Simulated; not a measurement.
B+, configuration [He] 2s2. Method: non-relativistic Kohn-Sham, exchange-only PBE, spin-polarised, spherical densities, point nucleus; computed with a radial shooting solver on a logarithmic mesh with Libxc functionals.

Unscreened Slater integrals over Kohn-Sham orbitals (cm^-1). They are taken over the spin-up orbitals.

integral    value
F0(2s,2s)  111040
F0(2s,1s)  156530
G0(2s,1s)   11642
F0(1s,1s)  629180

Run time: the calculation behind this took 0.12 s of wall time on one thread (processor not recorded).
